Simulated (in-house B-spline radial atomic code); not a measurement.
## RPA and G0W0 on PBE: Fr VIII (Fr7+)

Configuration [Xe] 4f14 5d10 6s2, mean-field start PBE. Computed with a B-spline radial code for spherical atoms: all electrons, scalar-relativistic (spin-free one-electron X2C), finite nucleus, each spin shell either full or empty, empty states to l = 9 with an (l + 1/2)⁻⁴ tail; G0W0 by contour deformation at full frequency.

Without the two-electron picture change, the correlation of inner shells comes somewhat too large for so heavy an element.

Command:
```bash
python run_gw.py task.json out
```
Settings (radii: box in bohr, nucleus in fm):
```
Z                        87
electrons                80
configuration            [Xe] 4f14 5d10 6s2
hamiltonian              x2c
method                   pbe,pbe
lmax                     9
rms_radius               5.6951
spin_polarised           False
box_radius               8.41
intervals                65
ion_configuration        [Xe] 4f14 5d10 6s1
```

Cost of the run: 14 s on 1 thread of Arm Neoverse V1, with other jobs on the host.

Energies (hartree):

| term | value |
| --- | --- |
| mean-field total | -24254.70849 |
| Hartree-Fock functional on these orbitals | -24247.98539 |
| direct second order | -8.3448 |
| second-order exchange | 2.0555 |
| SOSEX correction | 1.9446 |

Problem. What is the RPA correlation energy, and what remains with SOSEX?

Solution. RPA gives -7.4013 hartree (-2.52 eV per electron); RPA + SOSEX gives -5.4567, and the second-order doubles -6.2893 hartree (no singles). RPA lacks exchange-type terms and so overcorrelates at short range.

Quasi-particle levels (eV):

| level | occupied | mean field | Σx - vxc | Σc | QP weight | G0W0 |
| --- | --- | --- | --- | --- | --- | --- |
| 6s | yes | -102.33 | -3.82 | ? | ? | ? |
| 6p | no | -81.51 | 7.03 | -1.85 | 0.972 | -76.33 |

G0W0 = mean field + (Σx - vxc) + Σc, with Σc (partial-wave tail included) taken at the quasi-particle energy. Only the outer levels were computed. Levels of low weight are left out.

Problem. Where does G0W0 put 6s?

Solution. At -109.01 eV, with Σc = -2.86 eV and a quasi-particle weight of 0.971. The tabulated removal energy is 106 ± 2.1 eV (NIST, tabulated theory); the calculation leaves out spin-orbit coupling, Breit and QED terms, and what these don't explain is the method's own error.

Problem. What does it cost to remove one electron (to [Xe] 4f14 5d10 6s1) by differences of total energies, each species on its own start (correlation terms add to the Hartree-Fock functional)?

Solution. PBE 108.95 eV, Hartree-Fock functional 105.80 eV, + RPA 108.88 eV, + RPA + SOSEX 108.24 eV, + second order 109.92 eV. Tabulated: 106 ± 2.1 eV (NIST, tabulated theory); the calculation leaves out spin-orbit coupling, Breit and QED terms, and what these don't explain is the method's own error.
